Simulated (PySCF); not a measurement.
Orbital picture of AtS

UHF at R = 2.402 Å; PySCF, spin-free X2C with a Gaussian nucleus, basis sets At x2c-TZVPPall, S x2c-TZVPPall. State: ²Π (doublet), unpaired electrons π ↑. Only the outer orbitals are listed, counted within each symmetry.

```csv
spin,orbital,occ.,ε (eV),on At (%),main shells (%)
α,17σ,1,-28.20,48,"49 S s, 46 At s"
α,18σ,1,-24.30,52,"49 At s, 46 S s"
α,10π,1,-13.53,16,"84 S p, 15 At p"
α,19σ,1,-12.82,43,"52 S p, 40 At p"
α,10π,1,-12.15,34,"66 S p, 33 At p"
α,11π,1,-9.91,85,"85 At p, 15 S p"
α,11π,1,-9.29,67,"66 At p, 33 S p"
α,20σ,0,0.81,65,"63 At p, 37 S p"
α,21σ,0,8.54,70,"59 At p, 22 S d, 10 At d"
α,12π,0,8.95,74,"59 At d, 26 S d, 14 At p"
β,17σ,1,-27.29,75,"73 At s, 22 S s"
β,18σ,1,-22.33,29,"70 S s, 22 At s"
β,19σ,1,-12.40,47,"47 S p, 45 At p"
β,10π,1,-11.84,43,"57 S p, 42 At p"
β,10π,1,-10.40,93,92 At p
β,11π,1,-9.06,58,"58 At p, 41 S p"
β,11π,0,0.01,11,89 S p
β,20σ,0,1.15,59,"56 At p, 42 S p"
β,21σ,0,8.77,80,"76 At p, 20 S d"
```

Which are the highest filled and the lowest empty level, where do they sit, and how wide is the gap?

Highest filled β 11π at -9.06 eV (in %: 58 At p, 41 S p); lowest empty β 11π at 0.01 eV (in %: 89 S p); the gap at UHF is 9.07 eV. Both belong to one degenerate shell, split only by its one-sided filling, so this is no excitation gap. An empty level above zero is unbound, and its energy depends on the basis.

```json
{
  "bond order (Mayer)": "1.19",
  "⟨S²⟩": "0.768",
  "charge on At (Mulliken, basis-dependent)": "0.12",
  "charge on At (Löwdin, basis-dependent)": "0.12",
  "dipole moment (positive dipole means At(−)S(+))": "-1.00 D",
  "polarisability along the bond": "74.8 bohr³",
  "polarisability across the bond": "33.7 bohr³"
}
```

These are scalar-relativistic numbers at best; spin–orbit coupling would shift them, the dissociation energy most. The state is the lowest determinant that a PBE0 search found; another state may lie lower at other levels.
